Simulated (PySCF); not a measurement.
F₂GaH₃OS, neutral, multiplicity 1. Atoms are numbered in the order given.

```xyz
8

Ga     0.4260     0.1812    -0.2085
F      1.0039     1.5392     0.7370
F      1.1946    -1.3699     0.1048
O     -0.2662     0.4561    -1.8290
H     -0.1679     1.3644    -2.1323
S     -1.7066    -0.5945     0.9336
H     -2.2422    -0.8177    -0.2893
H     -1.1478    -1.8256     1.0041
```
Charge 0, spin multiplicity 1.

Geometry: PBE0-D3(BJ)/def2-SVP. The structure was generated by enumeration; whether it is a known compound was not checked. The values are those of a single conformer.

The numbers are results of PBE/pcSseg-1 (PySCF), not measurements.

GIAO shieldings, no solvent; atoms listed in one row are averaged. δ = σ(ref) − σ: ¹⁹F against CFCl3 (σ = 133.6 ppm); ¹⁷O against H2O (σ = 334.3 ppm); ¹H against TMS (σ = 31.49 ppm); ³³S against H2S (σ = 706.5 ppm), references at their B3LYP-D3(BJ)/def2-TZVP geometries, non-relativistic.

Computed chemical shifts:
| nucleus | atoms | count | δ (ppm) |
|---|---|---|---|
| ¹⁹F | F3 | 1 | -174.9 |
| ¹⁹F | F2 | 1 | -196.7 |
| ¹⁷O | O4 | 1 | 52.6 |
| ¹H | H8 | 1 | 3.39 |
| ¹H | H7 | 1 | 3.13 |
| ¹H | H5 | 1 | 1.61 |
| ³³S | S6 | 1 | 64.5 |
